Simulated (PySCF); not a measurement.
N₂O, triplet (typed; the unrestricted solution is spin-contaminated), at a GFN2-xTB geometry (a higher spin typed on purpose: for a closed-shell molecule this is an excited state). Base run: PySCF with HF/aug-cc-pVDZ.

Here is a job for PySCF.
```python
from pyscf import gto, scf, solvent

mol = gto.M(
    atom='''
N    -1.11073356   -0.21234383    0.02998486
N    -0.06984713    0.37123368   -0.09875693
O     1.03300810   -0.13902863    0.06017555
''',
    basis='aug-cc-pvdz',
    spin=2,
    verbose=4,
)

mf = scf.UHF(mol)
mf.kernel()
```

The base run was repeated with changes; each row names its change, and settings that it needs were set with it.

| change | ΔE vs base (kcal/mol) | dipole (D) |
|---|---|---|
| base | 0.000 | 0.54 |
| model = IEF-PCM; solvent = 2-propanol; vdw_scale = 1.1 | -1.47 | 0.71 |
| model = C-PCM; solvent = 2-propanol | -0.94 | 0.68 |
| model = IEF-PCM; solvent = 2-propanol; vdw_scale = 1.4 | -0.409 | 0.64 |
| model = COSMO; solvent = 2-propanol | -0.91 | 0.68 |
| model = ddCOSMO; solvent = 2-propanol | -0.67 | 0.66 |
| model = IEF-PCM; solvent = 2-propanol | -0.90 | 0.68 |
| model = IEF-PCM; solvent = 2-propanol; lebedev_order = 11 | -0.87 | 0.68 |
| model = IEF-PCM; solvent = 2-propanol; r_probe = 0.5 | -0.271 | 0.62 |
| model = SS(V)PE; solvent = 2-propanol | -0.89 | 0.68 |
| model = IEF-PCM; solvent = 2-propanol; vdw_scale = 1.0 | -2.55 | 0.74 |
| model = IEF-PCM; solvent = methanol | -0.94 | 0.69 |

The base is the gas phase, so ΔE is the electrostatic part of solvation at a fixed geometry, without cavity and dispersion terms.

Open shells are given as the SCF converged; they aren't shown to be the lowest states, and a large step between rows can be another state.
